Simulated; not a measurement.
All-electron atom: the bohrium ion Bh5+ in [Rn] 5f14 6d1 7s1 (not the ground configuration). All-electron calculation, scalar-relativistic Kohn-Sham, PBE, spin-polarised, spherical densities, finite nucleus; open shells are filled with parallel spins first (spin-orbit coupling, left out, can overturn this in heavy ions); Fermi nuclear charge, rms radius 5.97 fm (estimated from 0.836 A^(1/3) + 0.57 fm). Program: a radial shooting solver on a logarithmic mesh with Libxc functionals.

Radial electron density D(r) = 4 pi r^2 rho(r):

r (bohr),D(r) (e/bohr),spin D(r)
0.0005481,26.29,0.00160
0.0007428,37.26,0.00223
0.001007,51.83,0.00304
0.001364,70.41,0.00400
0.001849,92.82,0.00502
0.002526,118.3,0.00591
0.003424,142.0,0.00626
0.00464,159.4,0.00560
0.006288,164.5,0.00364
0.008523,155.9,0.000817
0.01155,142.3,-0.000916
0.01565,143.8,0.00149
0.02122,174.5,0.00907
0.02875,213.8,0.0171
0.03897,214.0,0.0217
0.05281,179.8,0.0356
0.07215,188.4,0.0599
0.09778,218.6,0.0303
0.1325,172.6,-0.00987
0.1796,148.6,0.0790
0.2434,165.3,0.0647
0.3299,99.71,0.0390
0.4471,64.06,0.173
0.6059,62.42,0.0962
0.8212,39.23,0.162
1.113,20.67,0.425
1.52,8.315,1.05
2.061,2.458,1.20
2.793,0.5837,0.508
3.785,0.06700,0.0659
5.129,0.001840,0.00184

D(r) has 5 maxima, at r = 0.00599, 0.0335, 0.0970, 0.228, 0.529 bohr, and minima at 0.0133, 0.0595, 0.166, 0.447 bohr, inside which lie 1.79, 10.61, 30.28, 63.01 electrons.

Cost: the run behind this took 0.48 s of wall time on one thread (processor not recorded).
